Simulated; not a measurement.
A set of 12 reactions (group exchange), with CCSD(T)/CBS values in kJ/mol:

| reaction | ΔE |
| --- | --- |
| `B[CH](Cl)[GeH3]` + `[CH2]1[NH][AlH]1` → `[BH2][Al]1[CH2][NH]1` + `Cl[CH2][GeH3]` | 43.8 |
| `N[SiH](F)[SiH2][SiH3]` + `[CH2]1[AlH][SiH2]1` → `[SiH3][SiH2][SiH]1[CH2][AlH]1` + `N[SiH2]F` | -27.2 |
| `COC[SiH2]O` + `[SbH3]` → `CO[CH2][SbH2]` + `O[SiH3]` | 14.7 |
| `F[SiH2]O[SiH3]` + `CC/C(F)=C\F` → `CC[SiH2]O[SiH3]` + `FC=C(F)F` | 223.8 |
| `COB(N)O` + `C=C(F)NC` → `COB(N)F` + `C=C(O)NC` | -46.2 |
| `C=C(F)[SiH](O)O` + `[GaH3]` → `C=[C](F)[GaH2]` + `O[SiH2]O` | -3.0 |
| `F[SiH](Cl)[SiH2][SiH3]` + `B1CO1` → `F[Si@H](Cl)[C@H]1BO1` + `[SiH3][SiH3]` | -6.6 |
| `C[Se]C` + `ClBCl` → `C[Se]B(Cl)Cl` + CH₄ | -121.2 |
| `BCB(N)[SiH3]` + `C=C(C)[SiH3]` → `C=C(C)[SiH2][SiH3]` + `BCBN` | -19.2 |
| `C[Se]C` + `CC=N` → `C[Se]CC=N` + CH₄ | -13.8 |
| `[OH][Cd][O][SiH3]` + `F[CH]1[CH2][AlH]1` → `F[CH]1[CH2][Al]1[SiH3]` + `[OH][Cd][OH]` | 88.3 |
| `F[CH]([SiH3])[ZnH]` + `B[SiH2]C` → `C[SiH2][BH][ZnH]` + `FC[SiH3]` | -10.2 |

Isolated molecules relaxed with PBE0-D4/def2-TZVP; ΔE leaves out vibrations. CCSD(T)/CBS is the MP2 limit (def2-TZVPP, def2-QZVPP) plus CCSD(T) − MP2 in def2-TZVPP, frozen cores. This one scheme is used for every species. Functionals use def2-TZVPP. B3LYP here is the variant with VWN-RPA as its local correlation; programs differ in this. def2 core potentials past Kr. For Cd, Ga, Ge, Sb, Se outer-core shells are correlated without core-valence functions, which leaves a few kJ/mol of doubt a bond. Scalar relativity is left out up to krypton. Each species was taken in one conformer, which may not be the lowest.

Problem. Give the mean, mean absolute and largest difference (level minus CCSD(T)/CBS, kJ/mol) for: r2SCAN-D4, PBE0-D4, ωB97X-V, r2SCAN, PBE0, B3LYP, HF/def2-TZVPP, MP2/def2-TZVPP, CCSD/def2-TZVPP, CCSD(T)/def2-TZVPP, HF/def2-QZVPP, SCS-MP2/def2-QZVPP, HF/CBS(def2), MP2/CBS(def2). (Estimate.)

Solution. The program gave:
| level | mean | mean absolute | largest |
| --- | --- | --- | --- |
| r2SCAN-D4 | -0.5 | 4.7 | -15.9 |
| PBE0-D4 | -1.8 | 6.9 | -22.9 |
| ωB97X-V | 1.8 | 4.4 | -14.0 |
| r2SCAN | -0.4 | 4.5 | -14.9 |
| PBE0 | -1.6 | 7.1 | -19.9 |
| B3LYP | 1.1 | 4.5 | 10.2 |
| HF/def2-TZVPP | 5.2 | 9.8 | 33.3 |
| MP2/def2-TZVPP | 0.1 | 4.3 | 10.9 |
| CCSD/def2-TZVPP | 1.3 | 3.2 | 8.0 |
| CCSD(T)/def2-TZVPP | 0.3 | 2.0 | -4.9 |
| HF/def2-QZVPP | 5.5 | 10.2 | 34.3 |
| SCS-MP2/def2-QZVPP | 1.5 | 4.0 | 14.9 |
| HF/CBS(def2) | 5.6 | 10.3 | 34.4 |
| MP2/CBS(def2) | -0.2 | 5.3 | 9.4 |

The largest T1 diagnostic in the set is 0.017, for `[OH][Cd][OH]` (customary mark 0.02).

CCSD(T)/CBS is a level of theory with its own doubt, and the functionals carry their triple-zeta basis error, so these figures describe this set and don't rank the functionals.

Wall-clock times of runs on species here (4 to 15 atoms): PBE0-D4/def2-TZVPP single point (46 runs), 0.25 to 5.5 s each on 2 to 4 threads, plus one NVIDIA H100 GPU for one of the runs; r2SCAN-D4/def2-TZVPP single point (46 runs), 0.6 to 9 s each on 2 to 4 threads, plus one NVIDIA H100 GPU for one of the runs; CCSD(T)/def2-QZVPP single point (5 runs), 4.8 to 29 s each on 2 threads, plus one NVIDIA H100 GPU for 2 of the runs; MP2/def2-QZVPP single point (39 runs), 1.9 to 43 s each on 2 to 4 threads, plus one NVIDIA H100 GPU for one of the runs; CCSD(T)/def2-TZVPP single point (44 runs), 0.55 s to 18 min each on 2 to 4 threads, plus one NVIDIA H100 GPU for 2 of the runs; PBE0-D4/def2-TZVP vibrational analysis (35 runs), 1.7 s to 4.9 min each on 2 to 4 threads. They ran on various AMD EPYC, Arm Neoverse and Intel Xeon processors (where recorded). Some hosts and some GPUs were shared, and the program was a development build.
